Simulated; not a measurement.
The numbers below are computed, except where a source is named.
Species: the actinium ion Ac3+. Configuration: [Rn].

Level of theory: scalar-relativistic Kohn-Sham, BP86, spin-unpolarised, spherical densities, finite nucleus; Fermi nuclear charge, rms radius 5.6697 fm (a radial shooting solver on a logarithmic mesh with Libxc functionals).

Energy parts (hartree):
| part | energy |
|---|---|
| total | -25692.8307 |
| kinetic | 29792.2576 |
| electron-nucleus | -64603.2900 |
| Hartree | 9564.8647 |
| exchange-correlation | -446.6629 |

Orbitals (lengths in bohr, moments of r in powers of bohr; <r^-3> diverges for s and p1/2; r(max) is where P^2 peaks):
\begin{tabular}{lrrrrrr}
orbital & occ. & eigenvalue (hartree) & <1/r> & r(max) & <r^4> & <r^-3> \\ \hline
1s & 2 & -3933.026 & 115.7 & 0.008618 & 2.334e-07 & - \\
2s & 2 & -726.8149 & 27.25 & 0.05080 & 0.00003247 & - \\
2p & 6 & -610.8786 & 23.16 & 0.04302 & 0.00002863 & 41320 \\
3s & 2 & -181.8718 & 10.07 & 0.1435 & 0.001149 & - \\
3p & 6 & -149.3825 & 8.909 & 0.1455 & 0.001339 & 9891 \\
3d & 10 & -119.6437 & 8.297 & 0.1188 & 0.001031 & 1131 \\
4s & 2 & -45.79931 & 4.380 & 0.3204 & 0.02372 & - \\
4p & 6 & -35.16647 & 3.884 & 0.3408 & 0.03251 & 2551 \\
4d & 10 & -23.94275 & 3.507 & 0.3445 & 0.04156 & 263.8 \\
4f & 14 & -11.87050 & 3.154 & 0.3020 & 0.05182 & 57.69 \\
5s & 2 & -10.45829 & 1.943 & 0.6739 & 0.4570 & - \\
5p & 6 & -7.24762 & 1.680 & 0.7483 & 0.7570 & 571.7 \\
5d & 10 & -3.75338 & 1.373 & 0.8565 & 1.678 & 46.62 \\
6s & 2 & -2.28759 & 0.8239 & 1.459 & 11.24 & - \\
6p & 6 & -1.52001 & 0.6684 & 1.736 & 24.56 & 93.75 \\
\end{tabular}

The highest occupied level is 6p at -41.362 eV. Summed over all electrons, <r^2> = 51.98 bohr^2, which gives a Langevin (diamagnetic) susceptibility term of -41.2 x 10^-6 cm^3/mol. The density falls to 0.001 e/bohr^3 at r = 3.68 bohr. The electron density at the nucleus is 5.312e+06 e/bohr^3 (large components only).

The run behind this took 0.15 s (wall time) on one thread (processor not recorded).
